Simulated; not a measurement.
Reaction (substitution at a C–In bond): `[CH3][InH][Br]` + `[NH2][Al]([OH])[SiH3]` → `C[O][Al]([NH2])[SiH3]` + `[Br][InH2]`

Gas-phase electronic energies from the program, PBE0-D4/def2-TZVP geometries. CBS: MP2 limit from def2 TZ/QZ plus the TZ coupled-cluster correction, frozen cores. def2 core potentials past Kr. For Br, In outer-core shells are correlated without core-valence functions, which leaves a few kJ/mol of doubt a bond. Scalar relativity is left out up to krypton. Each species was taken in one conformer, which may not be the lowest.

```json
{"level": "MP2/def2-TZVPP", "ΔE (kJ/mol)": "103.2"}
{"level": "SCS-MP2/def2-QZVPP", "ΔE (kJ/mol)": "96.7"}
```

Problem. What does CCSD(T)/CBS give? (Best estimate.)

Solution. The program gave: +96.7 kJ/mol. The listed levels differ from it by 6.5, 0.0 kJ/mol.

Largest T1 diagnostic among the species: 0.013.

In def2-TZVPP, CCSD(T) changes the Hartree–Fock value by +21.8 kJ/mol (the triples alone add +2.3 kJ/mol) and MP2 changes it by +33.5 kJ/mol.

CCSD(T)/CBS has its own doubt, a few kJ/mol and more with outer-core shells, so smaller differences from it don't rank the levels.

Wall-clock times of runs on species here (4 to 13 atoms): PBE0-D4/def2-TZVPP single point (4 runs), 1.1 to 4.1 s each; CCSD(T)/def2-TZVPP single point (4 runs), 5 s to 4.2 min each. They ran on 2 to 4 threads of Arm Neoverse V1 or Intel Xeon Platinum 8259CL (where recorded). Some hosts were shared, so the times are rough. The program was a development build.
